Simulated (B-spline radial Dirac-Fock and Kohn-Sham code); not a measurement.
Relative photoemission cross sections at Ga Kα (9251.7 eV): 4d3/2, 4d5/2, Dy to Ra

Method: Dirac-Hartree-Slater photoionisation with all multipoles and Dirac-Fock thresholds. Computed with a B-spline atomic structure program. Cross sections are relative to C 1s, computed as 0.05069 kb at this energy; β is from the dipole term. Free atoms in their tabulated ground configurations, whose changes along a row show as steps; without correlation, outer binding energies come out low.

```
 Z  element  σ 4d3/2  σ 4d5/2  β 4d5/2  binding 4d5/2 (eV)
66       Dy     7.81     10.4     0.95               163.3
67       Ho     8.59     11.4     0.96               169.9
68       Er     9.41     12.4     0.98               176.6
69       Tm     10.3     13.6     0.99               183.4
70       Yb     11.2     14.8     1.00               190.2
71       Lu     12.3     16.1     1.02               205.7
72       Hf     13.4     17.6     1.03               221.7
73       Ta     14.7     19.2     1.04               238.3
74        W     16.0     20.9     1.05               255.4
75       Re     17.5     22.8     1.06               273.1
76       Os     19.0     24.8     1.08               291.2
80       Hg     26.1     33.8     1.12               368.9
81       Tl     28.1     36.4     1.13               395.8
82       Pb     30.3     39.1     1.14               423.5
86       Rn     40.1     51.5     1.19               542.1
88       Ra     45.6     58.6     1.21               615.9
```
